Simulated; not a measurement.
Reactions of `CC[SiH2][SbH2]`.

Program: an electronic-structure code. Geometries: PBE0-D4/def2-TZVP. ΔE: electronic, gas phase. CCSD(T)/CBS adds triple-zeta CCSD(T) − MP2 to the extrapolated MP2 energy (def2 sets, frozen cores). This one scheme is used for every species. Functionals use def2-TZVPP. B3LYP here is the variant with VWN-RPA as its local correlation; programs differ in this. Elements past krypton have def2 core potentials. For Sb outer-core shells are correlated without core-valence functions, which leaves a few kJ/mol of doubt a bond. One conformer a species, not always the lowest.

```json
{"reaction": "`CC[SiH2][SbH2]` + `[SiH3]S` → `CCS[SiH3]` + `[SiH3][SbH2]`", "CCSD(T)/CBS(def2) (eV)": "0.42"}
{"reaction": "`CC[SiH2][SbH2]` + `CNC` → `C[N](C)[SbH2]` + `CC[SiH3]`", "CCSD(T)/CBS(def2) (eV)": "0.68"}
{"reaction": "`CC[SiH2][SbH2]` + CH₃OH → `OC[SiH2][SbH2]` + `CC`", "CCSD(T)/CBS(def2) (eV)": "0.06"}
{"reaction": "`CC[SiH2][SbH2]` + CH₃SH → `CC[SiH2]SC` + `[SbH3]`", "CCSD(T)/CBS(def2) (eV)": "-0.24"}
{"reaction": "`CC[SiH2][SbH2]` + `NC=O` → `O=C[NH][SbH2]` + `CC[SiH3]`", "CCSD(T)/CBS(def2) (eV)": "?"}
{"reaction": "`CC[SiH2][SbH2]` + `CBC` → `CB[CH2][SbH2]` + `CC[SiH3]`", "CCSD(T)/CBS(def2) (eV)": "?"}
{"reaction": "`CC[SiH2][SbH2]` + `CCC` → `C[CH](C)[SbH2]` + `CC[SiH3]`", "CCSD(T)/CBS(def2) (eV)": "0.65"}
{"reaction": "`CC[SiH2][SbH2]` + NH₃ → `CC[SiH2]N` + `[SbH3]`", "CCSD(T)/CBS(def2) (eV)": "-0.05"}
{"reaction": "`CC[SiH2][SbH2]` + H–F → `CC[SiH2]F` + `[SbH3]`", "CCSD(T)/CBS(def2) (eV)": "-0.98"}
{"reaction": "`CC[SiH2][SbH2]` + `O[SiH3]` → `CC[SiH2]O[SiH3]` + `[SbH3]`", "CCSD(T)/CBS(def2) (eV)": "?"}
```

Task: Fill in the missing values. (Best estimate.)

Result: the program gave: `CC[SiH2][SbH2]` + `NC=O` → `O=C[NH][SbH2]` + `CC[SiH3]`: +0.40 eV; `CC[SiH2][SbH2]` + `CBC` → `CB[CH2][SbH2]` + `CC[SiH3]`: +0.27 eV; `CC[SiH2][SbH2]` + `O[SiH3]` → `CC[SiH2]O[SiH3]` + `[SbH3]`: -0.75 eV.

Largest T1 diagnostic: 0.017, for `O=C[NH][SbH2]`.

Wall-clock times of runs on species here (2 to 15 atoms): PBE0-D4/def2-TZVPP single point (25 runs), 0.15 to 7.5 s each on 2 to 4 threads, plus one NVIDIA H100 GPU for 2 of the runs; PBE0-D4/def2-TZVP vibrational analysis (20 runs), 1.2 s to 6.6 min each on 2 to 4 threads, plus one NVIDIA H100 GPU for one of the runs. They ran on various AMD EPYC, Arm Neoverse and Intel Xeon processors (where recorded). Some hosts and some GPUs were shared, so the times are rough. The program was a development build.
